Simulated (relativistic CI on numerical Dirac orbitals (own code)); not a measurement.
**U⁵⁺: M4,5 absorption edge**

Computed with this model: Dirac-Coulomb-Breit CI, separate exchange-only KLI orbitals for each configuration, model QED, valence Slater integrals scaled by 0.7, multiplet model of core-to-valence dipole absorption; configurations [Rn] 5f → [Ar] 3d9 4s2 4p6 4d10 4f14 5s2 5p6 5d10 5f2 6s2 6p6; 80 K; Lorentzian 3 eV and Gaussian 0.5 eV FWHM. Energies are those of the free ion, without screening or charge transfer. The branching ratio is the share of the lower-energy edge in the whole absorption, uncertain by about 0.02 where the edges overlap. S is read from ⟨S²⟩ = S(S + 1).

Case free ion, the dichroism is that of the ground state at zero temperature, magnetised by magnetic field 10 T along z. The dichroism I(Δm = −1) − I(Δm = +1), over the sum of the three polarisations, integrates to -0.0003 on the lower edge and -0.0697 on the upper edge. The branching ratio is 0.651.

Problem. Use the orbital sum rule with 13 holes to get ⟨Lz⟩.

Solution. For a d → f edge ⟨Lz⟩ = 3 × n_h × (sum of both integrals) in this sign convention = -2.73; the ground state itself has ⟨Lz⟩ = -2.86 and ⟨Sz⟩ = 0.36. The rule assumes one radial integral for both edges, which relativistic orbitals only approach.
